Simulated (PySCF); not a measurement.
C$_{2}$H$_{7}$NZn (SMILES C[N](C)[ZnH]), singlet, geometry from GFN2-xTB (such geometries of metal compounds can be far from the true shape).

PySCF was given this input:
```python
from pyscf import gto, scf, dft, solvent

mol = gto.M(
    atom='''
Zn   -1.04914994    0.13438380   -0.19830013
H    -2.52790349    0.25584821   -0.32130463
N     0.71868857   -0.10595567    0.18595447
C     1.61105595    0.93237640    0.65148158
C     1.45978480   -1.31039319   -0.11662270
H     2.13509780    0.61345389    1.56415546
H     2.37650511    1.17626409   -0.10109057
H     1.04963373    1.83982337    0.87849265
H     2.21847117   -1.13491722   -0.89473311
H     1.98299652   -1.67915568    0.77748412
H     0.78383304   -2.09304048   -0.46483467
''',
    basis='6-31g',
    verbose=4,
)

mf = dft.RKS(mol)
mf.xc = 'pbe'
mf = mf.PCM()
mf.with_solvent.method = 'C-PCM'
mf.with_solvent.eps = 4.7113
mf.kernel()
mf.analyze()
```

Problem. What does this run give for the HOMO-LUMO gap, HOMO energy, number of basis functions, dipole moment, total energy, nuclear repulsion energy?

Solution. 
```yaml
HOMO-LUMO gap: 3.68 eV
HOMO energy: -3.88 eV
number_of_basis_functions: 68
dipole_moment: 0.62 D
total_energy: -1913.726283 Ha
nuclear_repulsion_energy: 245.6540 Eh
```

Problem. Roughly what does it cost on one core?

Solution. around 50 core-seconds (rough).
